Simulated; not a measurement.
Program: an electronic-structure code.

Input file:

```yaml
crystal:
  periodic: [false, false, false]
  atoms:
    - { symbol: B, position_ang: [0.201057, -0.599105, 0.046208] }
    - { symbol: Cl, position_ang: [-0.32038, -1.071069, 1.667338] }
    - { symbol: Cl, position_ang: [1.884033, -0.755475, -0.41204] }
    - { symbol: O, position_ang: [-0.669602, -0.127796, -0.851257] }
    - { symbol: H, position_ang: [-1.576144, -0.068917, -0.524147] }
    - { symbol: P, position_ang: [0.651952, 3.034039, 1.120425] }
    - { symbol: H, position_ang: [1.703377, 2.20184, 0.643227] }
    - { symbol: H, position_ang: [-0.249515, 2.617133, 0.099659] }
    - { symbol: H, position_ang: [0.187723, 2.056849, 2.047086] }
basis:
  gaussian: { orbitals: def2-SVP }
hamiltonian:
  xc: cam_b3lyp
  dispersion: d4
neb:
  order_check: false
  images: 5
  f_tol: 0.03
  max_iterations: 8
  final_atoms:
    - { symbol: B, position_ang: [0.32634947, 0.50776045, -0.29751338] }
    - { symbol: Cl, position_ang: [-0.51296686, -0.47720459, 3.04347897] }
    - { symbol: Cl, position_ang: [1.62888234, -0.6783117, -0.49154578] }
    - { symbol: O, position_ang: [-0.90367661, 0.25320379, -0.75772801] }
    - { symbol: H, position_ang: [-1.0091982, -0.62488168, -1.14868248] }
    - { symbol: P, position_ang: [0.63909821, 2.12306913, 0.69920357] }
    - { symbol: H, position_ang: [1.88657043, 2.49202428, 0.13740402] }
    - { symbol: H, position_ang: [-0.17921281, 3.00154138, -0.05550804] }
    - { symbol: H, position_ang: [-0.06334496, 0.69029793, 2.70739013] }
  initial_path: idpp
  optimiser: cg
```

Command:

```bash
$ dft run input.yaml --threads 4 --pin off --max-ram 5120MiB --backend cpu --events-out ev --progress --plain --runs-dir out
```

Question: What happens when this is run?

Answer: The program refused the input.

```
Error: YAML parse error: error: line 34 column 14: unknown variant `cg`, expected one of quadratic_models, fire, lbfgs
  --> <input>:34:14
   |
32 |     - { symbol: H, position_ang: [-0.06334496, 0.69029793, 2.70739013] }
33 |   initial_path: idpp
34 |   optimiser: cg
   |              ^ unknown variant `cg`, expected one of quadratic_models, fire, lbfgs
```

Cost: the CAM-B3LYP-D4/def2-SVP path search behind this (9 atoms in its input) lasted 0.02 s of wall time on 4 threads of Arm Neoverse V1. The host was shared, so the time is rough. The program was a development build.
